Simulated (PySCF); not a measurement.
NICS in rings of unrelated molecules.

Definitions: NICS(0) = −σiso at the ring centroid; NICS(1) = −σiso and NICS(1)zz = −σzz at ±1 Å along the ring normal z. Level: GIAO PBE0/pcSseg-1 (PySCF, non-relativistic, gas phase) on the GFN2-xTB geometries, one conformer each. Atom numbers follow the mapped SMILES.

Question: Order these rings by mean NICS(1)zz, lowest (most negative) first (ppm).
A. ring N2–C3–S4–C5–C10 in `[CH3:1][n+:2]1[cH:3][s:4][c:5]([O:6][CH:7]([F:8])[F:9])[cH:10]1` (charge +1)
B. ring C4–C5–Si6 in `[CH3:1][O:2][SiH2:3][C@H:4]1[CH2:5][SiH2:6]1`
C. ring C3–C4–Si6 in `[CH3:1][O:2][C@@H:3]1[C@H:4]([CH3:5])[Si@H:6]1[S:7][CH3:8]`
D. ring C2–C3–C4–C6–Si7 in `[CH2:1]=[C:2]1[CH2:3][C@@H:4]([CH3:5])[CH2:6][Si@@H:7]1[Cl:8]`
E. ring C2–C3–C4–C5–C6–C12 in `[CH3:1][c:2]1[cH:3][cH:4][cH:5][c:6]([C:7]([F:8])=[C:9]([F:10])[F:11])[cH:12]1`
F. ring C2–C3–Si4–C5 in `[CH3:1][C:2]1=[CH:3][SiH2:4][C@@H:5]1[CH2:6][CH2:7][Cl:8]`
G. ring C3–C4–C5–C6–S8 in `[NH2:1][CH2:2][c:3]1[cH:4][cH:5][c:6]([F:7])[s:8]1`

Answer: E (-26.4), A (-23.0), G (-21.2), B (-17.3), C (-13.0), D (-0.6), F (3.0).

```json
{"SMILES": "Cc1cccc(C(F)=C(F)F)c1", "ring": "6-membered carbocycle; formal bonds all aromatic", "NICS(0)": "-8.1", "NICS(1)": "-10.8", "NICS(1)zz": "-26.4", "HOMA": "0.99", "rms pucker (Å)": "0.00", "ring atoms with four or more neighbours": "0"}
{"SMILES": "C[n+]1csc(OC(F)F)c1", "ring": "5-membered ring with N and S; formal bonds all aromatic", "NICS(0)": "-13.2", "NICS(1)": "-10.1", "NICS(1)zz": "-23.0", "HOMA": "0.87", "rms pucker (Å)": "0.00", "ring atoms with four or more neighbours": "0"}
{"SMILES": "NCc1ccc(F)s1", "ring": "5-membered ring with S; formal bonds all aromatic", "NICS(0)": "-12.6", "NICS(1)": "-9.8", "NICS(1)zz": "-21.2", "HOMA": "0.73", "rms pucker (Å)": "0.00", "ring atoms with four or more neighbours": "0"}
{"SMILES": "CO[SiH2][C@H]1C[SiH2]1", "ring": "3-membered ring with Si; formal bonds all single", "NICS(0)": "-28.9", "NICS(1)": "-8.4", "NICS(1)zz": "-17.3", "HOMA": "–", "rms pucker (Å)": "0.00", "ring atoms with four or more neighbours": "3"}
{"SMILES": "CO[C@@H]1[C@H](C)[Si@H]1SC", "ring": "3-membered ring with Si; formal bonds all single", "NICS(0)": "-22.8", "NICS(1)": "-7.0", "NICS(1)zz": "-13.0", "HOMA": "–", "rms pucker (Å)": "0.00", "ring atoms with four or more neighbours": "3"}
{"SMILES": "C=C1C[C@@H](C)C[Si@@H]1Cl", "ring": "5-membered ring with Si; formal bonds all single", "NICS(0)": "-2.4", "NICS(1)": "-3.3", "NICS(1)zz": "-0.6", "HOMA": "–", "rms pucker (Å)": "0.18", "ring atoms with four or more neighbours": "4"}
{"SMILES": "CC1=C[SiH2][C@@H]1CCCl", "ring": "4-membered ring with Si; formal bonds 1 double, 3 single", "NICS(0)": "0.6", "NICS(1)": "-2.6", "NICS(1)zz": "3.0", "HOMA": "–", "rms pucker (Å)": "0.01", "ring atoms with four or more neighbours": "2"}
```

NICS(0) gives another order. The isotropic NICS(1) gives the same order. HOMA uses Krygowski's 1993 parameters; it is left out where a ring has a four-coordinate atom, a triple bond, no multiple bond or a kind of bond without parameters. NICS(1) and NICS(1)zz are means over the two faces.

Cost: 7 timed runs behind this (PBE0/pcSseg-1 NMR shielding; inputs of 14 to 20 atoms) took 21 to 98 s of wall time each (median 62 s), on one thread of various AMD EPYC, Arm Neoverse and Intel Xeon processors (where recorded). Some hosts were shared with other jobs, which can slow a run.
